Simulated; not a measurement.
C3H7O2, charge -1, singlet, at a GFN2-xTB geometry (a state made from the parent by changing its charge) (a gas-phase anion, which may not be bound at this level). Base run: R2SCAN/6-31G.

Here is a job for the program.
Input:
```yaml
crystal:
  periodic: [false, false, false]
  atoms:
    - {symbol: C, position_ang: [1.97773645, 0.37732039, 0.06576678]}
    - {symbol: O, position_ang: [1.17788326, -0.60494902, -0.51743340]}
    - {symbol: C, position_ang: [-0.19546229, -0.21479237, -0.66583173]}
    - {symbol: C, position_ang: [-1.02995615, 0.04689024, 0.64236821]}
    - {symbol: O, position_ang: [-2.29363174, 0.24498665, 0.40611482]}
    - {symbol: H, position_ang: [1.89310648, 1.33391365, -0.47278045]}
    - {symbol: H, position_ang: [1.71951790, 0.55392028, 1.11650170]}
    - {symbol: H, position_ang: [3.01068901, 0.02232612, 0.00599687]}
    - {symbol: H, position_ang: [-0.66224896, -1.04470813, -1.20093556]}
    - {symbol: H, position_ang: [-0.24875420, 0.68322052, -1.30180775]}
    - {symbol: H, position_ang: [-0.79392121, -0.85256159, 1.31869963]}
    - {symbol: H, position_ang: [-0.50630936, 0.92707848, 1.17105472]}
basis:
  gaussian:
    orbitals: 6-31G
hamiltonian:
  xc: r2scan
total_charge: -1
```

Variants of this job, named by their change:

```tsv
change	basis functions	E (Eh)
base	59	-268.67820
basis = STO-3G	32	-265.11392
basis = pcseg-0	59	-267.98775
basis = def2-SV(P)	84	-268.54654
basis = def2-SVP	105	-268.56538
basis = cc-pVDZ	105	-268.78346
basis = 6-31+G*	109	-268.79544
basis = 6-311G**	132	-268.85041
basis = 6-311++G**	159	-268.87630
basis = 6-311+G(2d,p)	177	-268.88149
basis = aug-pcseg-1	178	-268.75544
basis = def2-TZVP	197	-268.89693
basis = pcseg-2	248	-268.89947
```

Totals compare only among sets that treat the same electrons; sets with core potentials leave the core out.

A gas-phase anion may not be bound at this level; its values then depend on the basis.
